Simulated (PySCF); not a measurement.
Spinor energies of Bh⁶⁸⁺ (bohrium, charge +68)

Start: [Kr] 4d3; 4d3/2 filled at m_j = -1/2, +1/2, +3/2. Calculated with PySCF 2.14 in an even-tempered Gaussian basis (15 s from 14 bohr⁻², ratio 2.8; 14 p from 18 bohr⁻², ratio 2.8; 9 d from 18 bohr⁻², ratio 2.8; 3 f from 65 bohr⁻², ratio 3): generalised Hartree-Fock with the X2C-1e Hamiltonian and a Gaussian nucleus; one run each with spin-orbit coupling (SO) switched off, then screened by Boettger's factors.

```tsv
spinor shell	electrons	ε, spin-free (eV)	ε, screened SO (eV)	weight of nominal j (screened SO)	rms radius, screened SO (bohr)
1s1/2	2	-174434.9	-174201.7	1.000	0.0118
2s1/2	2	-38359.6	-38278.6	1.000	0.0483
2p1/2	2	-30847.8	-37252.5	1.000	0.0397
2p3/2	4	-30847.8	-28869.2	1.000	0.0514
3s1/2	2	-13249.7	-13219.0	1.000	0.123
3p1/2	2	-11184.5	-12758.7	1.000	0.116
3p3/2	4	-11184.5	-10668.6	1.000	0.138
3d3/2	4	-9783.1	-10004.2	1.000	0.118
3d5/2	6	-9783.1	-9612.1	1.000	0.123
4s1/2	2	-6179.3	-6167.9	1.000	0.259
4p1/2	2	-5442.5	-5980.1	1.000	0.251
4p3/2	4	-5442.5	-5261.1	1.000	0.282
4d3/2	3	-4913.7	-4980.7	1.000	0.268
```

```json
{"quantity": "E (hartree)", "spin-free": "-37411.47347", "screened SO": "-37677.10150"}
{"quantity": "M_J", "spin-free": "3/2", "screened SO": "3/2"}
{"quantity": "⟨J²⟩", "spin-free": "6.750", "screened SO": "3.751"}
{"quantity": "⟨L²⟩", "spin-free": "12.000", "screened SO": "7.778"}
{"quantity": "⟨S²⟩", "spin-free": "3.750", "screened SO": "2.428"}
```

Each row is a mean over spinors that exchange with the open shell spreads, by up to 21.079 eV (4p1/2).

Breit and QED terms are absent; they matter most for the inner s and p1/2 levels.

Densities and radii are taken from the X2C orbitals without a picture-change correction, which distorts them close to the nucleus.

Without spin-orbit coupling the j labels of p, d and f shells carry no meaning; the spin-free column gives the mean over the occupied spinors of each nl shell, and its ⟨J²⟩ belongs to a mixture of degenerate components.

Cost: of two timed runs behind this, the shorter needed 5.6 s of wall time and the longer 12 s, on one thread of Intel Xeon 6975P-C. The hosts were shared with other jobs, which can slow a run. Work shared with other runs, such as the integrals, isn't counted.
